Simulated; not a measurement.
Results of a calculation; reference values are marked as such.
Species: W3+. Configuration: [Kr] 4d10 4f14 5s2 5p4 5d3 6s2 (not the ground configuration). Level of theory: Dirac Kohn-Sham, PBEsol, spin-unpolarised, spherical densities, point nucleus; open shells fill j = l - 1/2 first (a radial shooting solver on a logarithmic mesh with Libxc functionals).

Unscreened Slater integrals over Kohn-Sham orbitals (hartree). Large and small components are both included. Empty in this configuration: 5d5/2.

integral,value
"F0(6s1/2,6s1/2)",0.36607
"F0(6s1/2,5d3/2)",0.42247
"G2(6s1/2,5d3/2)",0.10276
"F0(6s1/2,4f7/2)",0.47764
"G3(6s1/2,4f7/2)",0.018609
"F0(6s1/2,4f5/2)",0.47812
"G3(6s1/2,4f5/2)",0.018304
"F0(6s1/2,5d5/2)",0.42017
"G2(6s1/2,5d5/2)",0.10876
"F0(5d3/2,5d3/2)",0.56199
"F2(5d3/2,5d3/2)",0.29649
"F0(5d3/2,4f7/2)",0.71563
"F2(5d3/2,4f7/2)",0.18094
"G3(5d3/2,4f7/2)",0.063006
"G5(5d3/2,4f7/2)",0.049313
"F0(5d3/2,4f5/2)",0.71679
"F2(5d3/2,4f5/2)",0.17852
"G1(5d3/2,4f5/2)",0.069029
"G3(5d3/2,4f5/2)",0.061298
"F0(5d3/2,5d5/2)",0.55528
"F2(5d3/2,5d5/2)",0.29287
"G2(5d3/2,5d5/2)",0.29260
"G4(5d3/2,5d5/2)",0.19515
"F0(4f7/2,4f7/2)",1.5232
"F2(4f7/2,4f7/2)",0.73729
"F4(4f7/2,4f7/2)",0.46528
"F6(4f7/2,4f7/2)",0.33551
"F0(4f7/2,4f5/2)",1.5341
"F2(4f7/2,4f5/2)",0.74263
"F4(4f7/2,4f5/2)",0.46869
"G2(4f7/2,4f5/2)",0.73976
"G4(4f7/2,4f5/2)",0.46696
"G6(4f7/2,4f5/2)",0.33675
"F0(4f7/2,5d5/2)",0.70053
"F2(4f7/2,5d5/2)",0.17281
"F4(4f7/2,5d5/2)",0.082941
"G1(4f7/2,5d5/2)",0.066162
"G3(4f7/2,5d5/2)",0.058963
"G5(4f7/2,5d5/2)",0.046302
"F0(4f5/2,4f5/2)",1.5452
"F2(4f5/2,4f5/2)",0.74822
"F4(4f5/2,4f5/2)",0.47227
"F0(4f5/2,5d5/2)",0.70164
"F2(4f5/2,5d5/2)",0.17047
"F4(4f5/2,5d5/2)",0.081317
"G1(4f5/2,5d5/2)",0.063683
"G3(4f5/2,5d5/2)",0.057224
"G5(4f5/2,5d5/2)",0.045038
"F0(5d5/2,5d5/2)",0.54886
"F2(5d5/2,5d5/2)",0.28970
"F4(5d5/2,5d5/2)",0.19321

Timing: the calculation behind this took 0.24 s (wall time) on one thread (processor not recorded).
